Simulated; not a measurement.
C2H4AlCl can be A, `[Cl][Al]1[CH2][CH2]1`, or B, `C=[CH][AlH][Cl]`.

Program: an electronic-structure code. Geometries: PBE0-D4/def2-TZVP. ΔE: electronic, gas phase. CBS: MP2 limit from def2 TZ/QZ plus the TZ coupled-cluster correction, frozen cores. DFT in def2-TZVPP. B3LYP here is the variant with VWN-RPA as its local correlation; programs differ in this. Each species was taken in one conformer, which may not be the lowest.

Q: Which is lower in electronic energy at CCSD(T)/CBS, and by how much? (Best estimate.)

A: Computed: B, by 97.0 kJ/mol.

Q: Give E(B) − E(A) in kJ/mol with B3LYP-D4, B2PLYP, PBE-D4, BLYP-D4, HF/def2-TZVPP, MP2/def2-TZVPP, LDA (SPW92). (Estimate.)

A: the program gave: B3LYP-D4 -103.4, B2PLYP -98.4, PBE-D4 -79.2, BLYP-D4 -105.1, HF/def2-TZVPP -131.5, MP2/def2-TZVPP -88.0, LDA (SPW92) -60.3. None reverses the order clearly.

Q: Does the order hold for the free energy at 298.15 K (harmonic terms from PBE0-D4)? (Best estimate.)

A: the program gave: Yes: G(B) − G(A) = -107.1 kJ/mol, for one conformer each.

Largest T1 diagnostic: 0.010.

Leaving LDA and LC-ωPBE aside and taking each functional with its dispersion term where it has one, the values, not all of them listed here, spread over 28.6 kJ/mol, from BHLYP-D4 to PBE-D4. LDA lies +17.4 kJ/mol from PBE without D4. From BLYP to BHLYP (50 % exact exchange), in def2-TZVPP and without D4, E(B) − E(A) moves by −3.7 kJ/mol.

Wall times of runs on species here (8 atoms): LC-wPBE/def2-TZVPP single point, 3.1 s; BHLYP-D4/def2-TZVPP single point (2 runs), 3.4 to 3.5 s each; B3LYP-D4/def2-TZVPP single point (2 runs), 5 to 5.5 s each; PBE0-D4/def2-TZVP vibrational analysis (2 runs), 2 to 2.1 min each. They ran on 2 threads of Intel Xeon Platinum 8259CL (where recorded). Some hosts were shared, and the program was a development build.
